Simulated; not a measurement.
Reactions of `[SiH3]NBS`.

Isolated molecules relaxed with PBE0-D4/def2-TZVP; ΔE leaves out vibrations. CBS: MP2 limit from def2 TZ/QZ plus the TZ coupled-cluster correction, frozen cores. This one scheme is used for every species. Double bonds are as drawn, so ΔE can hold a change between cis and trans. DFT in def2-TZVPP. def2 core potentials past Kr. For Sn, Te outer-core shells are correlated without core-valence functions, which leaves a few kJ/mol of doubt a bond. Each species was taken in one conformer, which may not be the lowest.

| reaction | CCSD(T)/CBS(def2) (kcal/mol) |
| --- | --- |
| `[SiH3]NBS` + `O[SiH2][CH2][SnH3]` → `O[SiH2]CBS` + `[SiH3][NH][SnH3]` | 20.1 |
| `[SiH3]NBS` + `O[SiH2]F` → `F[SiH2]OBS` + `N[SiH3]` | -0.2 |
| `[SiH3]NBS` + H–F → `FBN[SiH3]` + H₂S | -15.4 |
| `[SiH3]NBS` + `N[SiH](O)F` → `N[SiH3]` + `O[SiH](F)NBS` | ? |
| `[SiH3]NBS` + `[SnH4]` → `BS` + `[SiH3][NH][SnH3]` | 24.4 |
| `[SiH3]NBS` + `C[Si](C)(O)Cl` → `C[Si](O)([SiH3])Cl` + `CNBS` | ? |
| `[SiH3]NBS` + `O[SiH3]` → `[SiH3]O[SiH3]` + `NBS` | -14.4 |
| `[SiH3]NBS` + `C/C(Cl)=C/F` → `F/C=C(\Cl)BS` + `CN[SiH3]` | 31.4 |
| `[SiH3]NBS` + `BNC[TeH]` → `BNBN[SiH3]` + `SC[TeH]` | -3.0 |
| `[SiH3]NBS` + `C[SiH2][SiH](O)F` → `C[SiH2]BS` + `O[SiH](F)N[SiH3]` | ? |

Problem. Fill in the missing values. (An estimate is asked.)

Solution. The calculation gave: `[SiH3]NBS` + `N[SiH](O)F` → `N[SiH3]` + `O[SiH](F)NBS`: +1.7 kcal/mol; `[SiH3]NBS` + `C[Si](C)(O)Cl` → `C[Si](O)([SiH3])Cl` + `CNBS`: +32.4 kcal/mol; `[SiH3]NBS` + `C[SiH2][SiH](O)F` → `C[SiH2]BS` + `O[SiH](F)N[SiH3]`: +5.9 kcal/mol.

Largest T1 diagnostic: 0.015, for `BS`.

Wall times of runs on species here (2 to 13 atoms): PBE0-D4/def2-TZVPP single point (29 runs), 0.15 to 6 s each; PBE0-D4/def2-TZVP vibrational analysis (21 runs), 1.2 s to 4.6 min each. They ran on 2 to 4 threads of various AMD EPYC, Arm Neoverse and Intel Xeon processors (where recorded). Some hosts were shared, and the program was a development build.
